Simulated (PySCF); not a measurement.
How methods differ on the ionisation energy of Cm(60+)

Cm(60+) [Kr] → Cm(61+) [Ar] 3d10 4s2 4p5 [4p1/2^2 4p3/2^3, M_J = 3/2], as a difference of total energies. Computed with PySCF 2.14 in an uncontracted even-tempered set (16 s from 11 bohr⁻², ratio 2.8; 14 p from 14 bohr⁻², ratio 2.8; 9 d from 24 bohr⁻², ratio 2.8; 4 f from 61 bohr⁻², ratio 3), with the two-component X2C-1e Hamiltonian. Correlated levels: [Ne] frozen; the 76 highest virtual spinors dropped. "Screened" scales the spin-orbit matrix elements by Boettger's factors to mimic the two-electron term; Breit and QED terms are absent.

| method | ionisation energy (eV) |
| --- | --- |
| GHF (screened spin-orbit) | 4070.9 |
| GMP2 (screened spin-orbit) | 4072.4 |

Breit and QED terms and the two-electron picture change are absent.

For comparison: 4078 ± 10 eV (theoretical estimate listed by NIST; NIST Atomic Spectra Database, ionization energies).
